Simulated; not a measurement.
PBE exchange is replaced step by step with exact exchange (0 % is PBE, 25 % PBE0; no dispersion term), basis def2-SVP. System: W(C5H4Me)2H2 (C12H16W). Total charge 0; singlet. Geometry: PBE-D4/def2-SVP, each spin state at its own.

The relaxed triplet has other bonds than the singlet, so its gap is one between isomers.

Geometry of the singlet:

```xyz
29

W    -0.202    0.356    0.166
C     1.700    0.969   -1.138
C     2.984    0.220   -1.333
C     0.518    0.851   -1.952
C    -0.436    1.839   -1.488
C     0.147    2.545   -0.366
C     1.461    1.994   -0.171
H     3.525    0.090   -0.377
H     3.647    0.778   -2.029
H     2.804   -0.783   -1.765
H     0.411    0.190   -2.819
H    -1.406    2.057   -1.949
H    -0.283    3.392    0.178
H     2.174    2.303    0.603
C    -1.152   -1.659    1.023
C    -0.482   -2.974    1.287
C    -1.361   -0.614    1.975
C    -2.132    0.440    1.373
C    -2.406    0.028    0.012
C    -1.781   -1.261   -0.209
H    -0.008   -3.376    0.371
H    -1.229   -3.717    1.641
H     0.300   -2.880    2.065
H    -0.981   -0.619    3.003
H    -2.509    1.333    1.883
H    -3.032    0.567   -0.708
H    -1.845   -1.875   -1.114
H     0.972   -0.891    0.199
H     0.601    0.699    1.642
```

In the def2 sets W takes a core potential; there is no spin–orbit coupling.

| exact exchange (%) | HOMO (eV) | LUMO (eV) | gap (eV) | triplet − singlet (kJ/mol) |
| --- | --- | --- | --- | --- |
| 5 | -3.97 | -0.35 | 3.62 | 201.4 |
| 15 | -4.35 | 0.00 | 4.35 | 200.7 |
| 35 | -5.15 | 0.68 | 5.83 | 198.4 |
| 50 | -5.78 | 1.19 | 6.97 | 196.0 |

Fit a straight line to the column «triplet − singlet (kJ/mol)» against the share of exact exchange and predict its value at 10 %.

With x = exact exchange (%) and y = triplet − singlet (kJ/mol): mean x = 26.25, mean y = 199.1; Σ(x − x̄)(y − ȳ) = -146.6, Σ(x − x̄)² = 1219; slope b = -0.1203, intercept a = ȳ − b·x̄ = 202.3. The residuals of the fitted rows reach 0.3. At x = 10 the line gives 202.3 + (-0.1203 × 10) = 201.1; the run gave 201.1, the same within rounding.

Time and hardware: 10 timed runs behind this (inputs of 29 atoms) needed 3 to 8.5 s of wall time each (median 5.8 s), on one NVIDIA H100 GPU, with 2 threads of AMD EPYC 7R13. Launch command: `dft run in.yaml --threads 2 --pin off --events-out ev --progress --plain --max-ram 32768MiB --backend cuda --devices 0, --max-vram 18GiB`. The hosts and some GPUs were shared, so the times are rough. The program was a development build.
